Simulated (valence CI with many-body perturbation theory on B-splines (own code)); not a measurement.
Values are calculated unless marked as measured or tabulated.
## Level structure of Rg⁶¹⁺

Method: valence CI with perturbative core correlation (CI+MBPT): four valence electrons over a frozen Dirac-Fock core [Kr] 4d10, a basis of 8 s, 8 p, 9 d, 9 f, 6 g, 3 h, 2 i functions for each j, with the one-electron correlation potential Σ1 (screened to all orders), the two-electron term Σ2, the three-electron term Σ3, Breit, model QED; selected single and double excitations, second order for the rest (own B-spline code, finite nucleus).

No measured spectrum was set against this ion. As an estimate, large intervals hold to a few tenths of a per cent, small ones and those within an open d or f shell to about a per cent. Only levels of the ground parity were solved; by the run's estimate the other parity begins above the list, which can be wrong where configurations are misplaced. The start configuration was taken from a lighter ion of the sequence.

Levels 46 to 63 of 63, with energies above the lowest level, (4f5/2^4) J=4. "Leading %" is the weight of the configuration and term that name the level; weights of strongly mixed levels are sums over their largest components and can fall short. In the jj column 3d3/2^4 stands for four electrons in 3d with j = 3/2.

```tsv
No.	Configuration	Term	J	E (eV)	Leading %	g	Second component	Leading jj
46	4f⁴	⁵D	2	99.09	54	1.277	16 % 4f⁴ ¹D	4f5/2^2 4f7/2^2 (96 %)
47	4f⁴	³H	5	99.61	32	1.103	19 % 4f⁴ ³G	4f5/2^2 4f7/2^2 (93 %)
48	4f⁴	³G	4	99.93	51	0.983	25 % 4f⁴ ³H	4f5/2^2 4f7/2^2 (98 %)
49	4f⁴	³F	3	99.98	45	1.074	26 % 4f⁴ ³G	4f5/2^2 4f7/2^2 (96 %)
50	4f⁴	³G	3	100.75	33	1.047	19 % 4f⁴ ¹F	4f5/2^2 4f7/2^2 (96 %)
51	4f⁴	¹L	8	100.81	54	1.041	43 % 4f⁴ ³K	4f5/2^2 4f7/2^2 (99 %)
52	4f⁴	⁵D	0	102.49	58		29 % 4f⁴ ¹S	4f5/2^2 4f7/2^2 (97 %)
53	4f⁴	³K	7	102.69	54	1.061	43 % 4f⁴ ³I	4f5/2^2 4f7/2^2 (99 %)
54	4f⁴	³H	5	106.15	41	0.997	24 % 4f⁴ ³I	4f5/2^2 4f7/2^2 (95 %)
55	4f⁴	¹I	6	106.85	50	1.022	29 % 4f⁴ ³I	4f5/2^2 4f7/2^2 (97 %)
56	4f⁴	³G	3	107.00	41	1.005	26 % 4f⁴ ³D	4f5/2^2 4f7/2^2 (96 %)
57	4f⁴	³G	4	108.15	30	1.034	26 % 4f⁴ ³F	4f5/2^2 4f7/2^2 (96 %)
58	4f⁴	³P	2	108.46	33	1.096	27 % 4f⁴ ³F	4f5/2^2 4f7/2^2 (95 %)
59	4f⁴	³P	1	110.71	45	1.075	40 % 4f⁴ ³D	4f5/2^2 4f7/2^2 (96 %)
60	4f⁴	³H	4	115.45	45	0.963	20 % 4f⁴ ¹G	4f5/2^2 4f7/2^2 (91 %)
61	4f⁴	³F	2	117.30	54	0.987	30 % 4f⁴ ³P	4f5/2^2 4f7/2^2 (92 %)
62	4f⁴	³H	6	119.17	67	1.128	17 % 4f⁴ ¹I	4f5/2^2 4f7/2^2 (93 %)
63	4f⁴	⁵I	7	121.08	44	1.069	44 % 4f⁴ ³K	4f5/2 4f7/2^3 (98 %)
```

Where two levels of one J and parity lie close, their mixing, g and order are uncertain.

The run behind this took 3.9 min of wall time on one thread of Arm Neoverse V1. The host was shared with other jobs.
